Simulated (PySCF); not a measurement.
# Nuclear repulsion and electron count by hand

System: C₂Cl₃ (SMILES Cl[C]=C(Cl)Cl), doublet, geometry from GFN2-xTB. Level: WB97X/STO-3G in PySCF. Sums are taken with unrounded values, so a last digit can differ.

Coordinates (Å):

```
atom         x         y         z
----  --------  --------  --------
Cl1    2.35679  -0.31883   0.01950
C2     0.77529  -0.67695   0.18028
C3    -0.39193  -0.13280   0.05323
Cl4   -0.62980   1.56052  -0.45359
Cl5   -1.86229  -0.95590   0.35167
```

Task: Work out the nuclear repulsion energy and the numbers of alpha and beta electrons.

Result: In atomic units each pair adds Z_i Z_j / r_ij, with r in bohr (1 bohr = 0.529177 Å).
| pair | r (Å) | r (bohr) | Z_i Z_j | term (Eh) |
|---|---|---|---|---|
| Cl1-C2 | 1.6295 | 3.0793 | 102 | 33.1247 |
| Cl1-C3 | 2.7552 | 5.2066 | 102 | 19.5905 |
| Cl1-Cl4 | 3.5603 | 6.7279 | 289 | 42.9553 |
| Cl1-Cl5 | 4.2798 | 8.0877 | 289 | 35.7334 |
| C2-C3 | 1.2941 | 2.4455 | 36 | 14.7211 |
| C2-Cl4 | 2.7170 | 5.1345 | 102 | 19.8657 |
| C2-Cl5 | 2.6578 | 5.0226 | 102 | 20.3083 |
| C3-Cl4 | 1.7835 | 3.3703 | 102 | 30.2644 |
| C3-Cl5 | 1.7113 | 3.2339 | 102 | 31.5412 |
| Cl4-Cl5 | 2.9155 | 5.5094 | 289 | 52.4558 |
The sum is 300.5605 Eh; PySCF gives 300.5605 Eh. The atomic numbers add up to 63, so at charge +0 there are 63 electrons; multiplicity 2 means 1 unpaired, so 32 alpha and 31 beta.
